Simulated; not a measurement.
Input:

Input:
```yaml
crystal:
  periodic: [false, false, false]
  atoms:
    - {symbol: N, position_ang: [-0.00000000, -0.00000000, -0.13532734]}
    - {symbol: H, position_ang: [0.00000000, 0.00000000, 0.94729136]}
basis:
  gaussian:
    orbitals: def2-TZVP
total_charge: 1
magnetization: {spin_polarized: true, initial_magnetization: 1}
correlation: {method: mp2, electrons: outside_noble_gas}
relax: {f_tol: 0.003, max_steps: 100}
```

Task: Which total energy does the run end on?

Result: -54.61576 Eh (MP2/def2-TZVP). The basis has 37 functions.

The determinant is spin-contaminated: <S^2> is 1.24 against 0.75 for a pure state.
